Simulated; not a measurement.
A made-up structure of C$_{3}$H$_{2}$B, doublet:

```json
{"atom": "B1", "x (Å)": "-0.3650", "y (Å)": "-3.1074", "z (Å)": "0.4533"}
{"atom": "C2", "x (Å)": "-0.1891", "y (Å)": "-1.6105", "z (Å)": "0.2348"}
{"atom": "C3", "x (Å)": "-0.0239", "y (Å)": "-0.2039", "z (Å)": "0.0297"}
{"atom": "C4", "x (Å)": "0.1449", "y (Å)": "1.2341", "z (Å)": "-0.1800"}
{"atom": "H5", "x (Å)": "0.6368", "y (Å)": "1.6578", "z (Å)": "-1.2058"}
{"atom": "H6", "x (Å)": "-0.2037", "y (Å)": "2.0298", "z (Å)": "0.6680"}
```

It is relaxed with PBE-D4/def2-SVP and then PBE0-D4/def2-TZVP. Atoms count as bonded within 1.22 times the sum of their covalent radii (H–H: 0.88 Å). The end point is not checked to be a true minimum.

Question: Does its bonding change? (Judge from chemistry; the calculation decides.)

Answer: The calculation gives: No: no bond forms or breaks.

Where it ends: The first stage lowers the energy by 1.76 eV in 7 steps. It ends as C₃H₂B ([B][C][C][CH2]):
B1  (-0.326, -2.774, 0.405)
C2  (-0.169, -1.438, 0.210)
C3  (-0.021, -0.182, 0.027)
C4  (0.129, 1.102, -0.161)
H5  (0.568, 1.480, -1.077)
H6  (-0.182, 1.812, 0.596)
(Å)

Labels in which every atom is bracketed show which atoms are joined, not bond orders.

For scale, one of the runs: PBE0-D4/def2-TZVP relaxation, 136 basis functions, launched by `dft run in.yaml --threads 2 --pin off --events-out ev --progress --plain --max-ram 4352MiB`. The run took about 28 s on 2 CPU threads of an Arm Neoverse V2 (shared host).
